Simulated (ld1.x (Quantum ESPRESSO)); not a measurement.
# Tb: PAW pseudisation with LDA (PZ), fully relativistic reference atom.

```
Element                 : terbium
Generator               : ld1.x (Quantum ESPRESSO) 7.5
Type                    : PAW
Functional              : LDA (PZ)
Relativity              : fully relativistic
Frozen core             : [Kr] 4d10
Valence charge          : 19
Reference configuration : 4f9 5s2 5p6 5d0 6s1.75 6p0 (charge +0.25)
Partial waves           : 5s (bound): rcut 1.70, rcutus 1.95 bohr; 6s (bound): rcut 1.70, rcutus 1.95 bohr; 5p (bound): rcut 2.35, rcutus 3.15 bohr; 6p (bound, empty): rcut 2.35, rcutus 3.15 bohr; 5d (bound, empty): rcut 3.10, rcutus 3.55 bohr; 5d channel at 0.9 Ry: rcut 3.10, rcutus 3.55 bohr; 4f (bound): rcut 0.60, rcutus 0.70 bohr; 4f channel at 0.15 Ry: rcut 0.60, rcutus 0.70 bohr
Local potential         : all-electron potential smoothed inside 2.00 bohr (lloc = -1)
Core correction         : a·sin(br)/r model core, default radius (ld1.x builds one for every PAW set, though the input has nlcc=.false.)
Augmentation charge     : PSQ, inside the norm-conserving radii
```

Open shells are filled in proportion to 2j + 1 (rel_dist='average').

All-electron outer shells of the reference configuration (LDA (PZ), scalar-relativistic, ld1.x):

```json
{"shell": "4p", "level (eV)": "-281.26", "outermost node (bohr)": "0.28", "outermost maximum (bohr)": "0.53"}
{"shell": "4d", "level (eV)": "-148.27", "outermost node (bohr)": "0.26", "outermost maximum (bohr)": "0.55"}
{"shell": "5s", "level (eV)": "-49.13", "outermost node (bohr)": "0.64", "outermost maximum (bohr)": "1.18"}
{"shell": "5p", "level (eV)": "-26.45", "outermost node (bohr)": "0.69", "outermost maximum (bohr)": "1.35"}
{"shell": "6s", "level (eV)": "-5.08", "outermost node (bohr)": "1.60", "outermost maximum (bohr)": "3.41"}
{"shell": "4f", "level (eV)": "-4.73", "outermost node (bohr)": "–", "outermost maximum (bohr)": "0.56"}
{"shell": "5d", "level (eV)": "-2.80", "outermost node (bohr)": "0.78", "outermost maximum (bohr)": "2.12"}
{"shell": "6p", "level (eV)": "-2.23", "outermost node (bohr)": "1.95", "outermost maximum (bohr)": "4.60"}
```

Problem. Does this generation succeed?

Solution. No. ld1.x (Quantum ESPRESSO) 7.5 stopped with "find_q: too many iterations": no Bessel wave vectors were found for the pseudised augmentation function at its matching radius.

The calculation behind this lasted 0.24 s of wall time on one thread (processor not recorded).
